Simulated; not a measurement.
Values are calculated unless marked as measured or tabulated.
F+, configuration [He] 2s2 2p4. Code: a radial shooting solver on a logarithmic mesh with Libxc functionals. Model: Dirac Kohn-Sham, PBE, spin-unpolarised, spherical densities, finite nucleus; open shells are shared between the two j in proportion to 2j + 1; Fermi nuclear charge, rms radius 2.8976 fm.

Radial electron density D(r) = 4 pi r^2 rho(r):

r (bohr),D(r) (e/bohr)
0.01408,0.8820
0.01562,1.056
0.01733,1.260
0.01923,1.498
0.02134,1.775
0.02368,2.094
0.02628,2.460
0.02892,2.841
0.03209,3.303
0.03561,3.816
0.03951,4.379
0.04384,4.988
0.04865,5.633
0.05398,6.303
0.0599,6.981
0.06646,7.645
0.07375,8.269
0.08183,8.821
0.09007,9.240
0.09995,9.563
0.1109,9.721
0.1231,9.690
0.1365,9.458
0.1515,9.027
0.1681,8.418
0.1865,7.672
0.207,6.846
0.2297,6.012
0.2528,5.303
0.2805,4.670
0.3113,4.234
0.3454,4.030
0.3832,4.062
0.4252,4.301
0.4718,4.684
0.5236,5.125
0.5809,5.532
0.6446,5.817
0.7153,5.913
0.7873,5.802
0.8736,5.462
0.9694,4.923
1.076,4.240
1.193,3.483
1.324,2.723
1.469,2.022
1.63,1.423
1.809,0.9456
2.007,0.5922
2.21,0.3634
2.452,0.2004
2.721,0.1024
3.019,0.04809
3.35,0.02056
3.717,0.007917

D(r) has 2 maxima, at r = 0.115, 0.710 bohr, and minima at 0.359 bohr, inside which lie 2.21 electrons.

Run time: the calculation behind this needed 0.05 s on one thread (processor not recorded).
